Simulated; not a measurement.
Consider the ligand exchange at the Si–N bond: `BN(C)[SiH2]F` + `CN[SiH3]` → `CN([SiH3])[SiH2]F` + `BNC`.

Computed with an electronic-structure code on PBE0-D4/def2-TZVP structures; ΔE is electronic, products minus reactants. CBS: MP2 limit from def2 TZ/QZ plus the TZ coupled-cluster correction, frozen cores. DFT in def2-TZVPP. B3LYP here is the variant with VWN-RPA as its local correlation; programs differ in this. Each species was taken in one conformer, which may not be the lowest.

**Question.** Is it downhill or uphill in electronic energy at CCSD(T)/CBS, and by how much? (An estimate is asked.)

**Answer.** Computed: Downhill: ΔE = -26.9 kJ/mol.

**Question.** What do these levels give: PBE0-D4, ωB97M-V, PBE, B3LYP, MP2/def2-TZVPP, SCS-MP2/def2-QZVPP? (An estimate is asked.)

**Answer.** The calculation gave: PBE0-D4 -28.4, ωB97M-V -27.4, PBE -28.4, B3LYP -26.2, MP2/def2-TZVPP -27.1, SCS-MP2/def2-QZVPP -26.0 kJ/mol.

Largest T1 diagnostic among the species: 0.012.

In def2-TZVPP, CCSD(T) changes the Hartree–Fock value by −5.8 kJ/mol (the triples alone add −1.0 kJ/mol) and MP2 changes it by −5.7 kJ/mol.

Wall-clock times of runs on species here (9 to 13 atoms): PBE0-D4/def2-TZVPP single point (4 runs), 0.85 to 5.5 s each; PBE0-D4/def2-TZVP vibrational analysis (2 runs), 28 s to 2.8 min each. They ran on 2 to 4 threads of various Arm Neoverse and Intel Xeon processors (where recorded). Some hosts were shared, and the program was a development build.
